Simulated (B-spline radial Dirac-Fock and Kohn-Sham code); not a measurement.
Core and valence levels of Es³⁵⁺

System: the Es³⁵⁺ ion, [Kr] 4d10 4f14 5s2 5p2; nuclear rms radius 5.8505 fm (A = 252).

Model: Dirac-Fock energy differences between relaxed states, corrected for Breit and QED terms. Program: an atomic code on a B-spline grid. Correlation and solid-state effects are left out. Energies are counted from the vacuum level.

All terms are in eV, carry their sign (relaxation lowers the binding energy) and add up to the binding energy; ⟨r⟩ is the mean radius of the orbital in the initial state.

```csv
subshell,−ε (Koopmans),relaxation,Breit,self-energy,vacuum polarisation,binding energy,⟨r⟩ (bohr)
1s,140613.3,-93.44,-622.16,-463.42,129.66,139563.9,0.012
2s,28137.6,-49.22,-80.74,-79.96,21.87,27949.5,0.050
2p1/2,27220.3,-55.51,-133.60,-10.21,3.38,27024.3,0.040
2p3/2,21662.1,-47.97,-66.98,-7.49,-0.62,21539.1,0.051
3s,8170.7,-22.22,-17.01,-18.87,5.20,8117.8,0.131
3p1/2,7751.9,-23.93,-28.21,-2.94,0.90,7697.7,0.123
3p3/2,6430.4,-20.07,-13.44,-2.08,-0.20,6394.6,0.143
3d3/2,5785.7,-23.72,-12.45,1.08,-0.22,5750.4,0.123
3d5/2,5531.2,-22.48,-8.45,0.46,-0.20,5500.5,0.128
4s,2986.8,-5.41,-4.60,-5.26,1.46,2972.9,0.281
4p1/2,2791.0,-5.71,-7.47,-0.74,0.24,?,0.279
4p3/2,2422.6,-4.21,-3.30,-0.52,-0.07,2414.5,0.314
4d3/2,2116.2,-4.65,-2.74,0.32,-0.07,2109.0,0.307
4d5/2,2049.1,-4.23,-1.71,0.16,-0.07,2043.3,0.317
4f5/2,1649.5,-5.19,-0.78,0.31,-0.06,1643.8,0.297
4f7/2,1630.9,-4.94,-0.31,0.24,-0.05,1625.8,0.301
5s,1409.2,-0.61,-1.55,-1.71,0.47,1405.8,0.538
5p,1248.7,-0.47,-1.52,-0.19,0.01,1246.6,0.599
```

Q: Which binding energy belongs in the row of 4p1/2?

A: 2777.3 eV, the sum of the terms in that row (to rounding).

For the deepest level, K (1s), the Breit terms make up -0.446 % of the binding energy, QED -0.239 % and orbital relaxation -0.067 %.

Going to the tabulated ground configuration of the next ion removes an electron from O2,3 (5p), computed at 1246.6 eV. NIST lists 1310 ± 70 eV as the ionisation energy of this species (theoretical), +63.43 eV from the computed value, within the stated uncertainty.
